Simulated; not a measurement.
Hs XIII, 96 electrons, occupied as [Hg] 5f14 6p(1/2: 1, 3/2: 1) (not the ground configuration).

Method: Dirac Kohn-Sham, BLYP, spin-unpolarised, spherical densities, finite nucleus; Fermi nuclear charge, rms radius 5.97 fm (estimated from 0.836 A^(1/3) + 0.57 fm); computed with a radial shooting solver on a logarithmic mesh with Libxc functionals.

Energy parts (hartree):
| part | energy |
|---|---|
| total | -42821.9000 |
| kinetic | 58803.4291 |
| electron-nucleus | -115754.4173 |
| Hartree | 14776.5296 |
| exchange-correlation | -647.4414 |

Orbitals (lengths in bohr, moments of r in powers of bohr; <r^-3> diverges for s and p1/2; r(max) is where P^2 peaks):
orbital  occ.  eigenvalue (hartree)    r(max)  <r^-3>
1s1/2       2             -6382.740  0.005810       -
2s1/2       2             -1279.641   0.03715       -
2p1/2       2             -1244.846   0.02481       -
2p3/2       4             -920.1814   0.03611   64370
3s1/2       2             -344.2234    0.1064       -
3p1/2       2             -327.3879   0.09708       -
3p3/2       4             -249.5524    0.1191   17190
3d3/2       4             -223.1089   0.09029    3106
3d5/2       6             -209.1992   0.09578    2134
4s1/2       2             -101.0814    0.2355       -
4p1/2       2             -92.95124    0.2299       -
4p3/2       4             -71.10552    0.2705    4947
4d3/2       4             -58.39135    0.2566   868.5
4d5/2       6             -54.72717    0.2673   576.2
4f5/2       6             -37.99745    0.2198   154.7
4f7/2       8             -36.93635    0.2243   141.1
5s1/2       2             -30.26885    0.4718       -
5p1/2       2             -26.71722    0.4775       -
5p3/2       4             -20.63972    0.5552    1369
5d3/2       4             -15.44580    0.5776   214.3
5d5/2       6             -14.56256    0.6002   139.3
5f5/2       6              -8.50803    0.6587   26.81
5f7/2       8              -8.33033    0.6715   24.09
6s1/2       2             -10.50727    0.9408       -
6p1/2       1              -9.22736    0.9879       -
6p3/2       1              -7.82736     1.151   317.8

The highest occupied level is 6p3/2 at -212.99 eV. The density falls to 0.001 e/bohr^3 at r = 2.28 bohr. Summed over all electrons, <r^2> = 24.69 bohr^2, which gives a Langevin (diamagnetic) susceptibility term of -19.6 x 10^-6 cm^3/mol.

Run time: the calculation behind this took 0.27 s on one thread (processor not recorded).
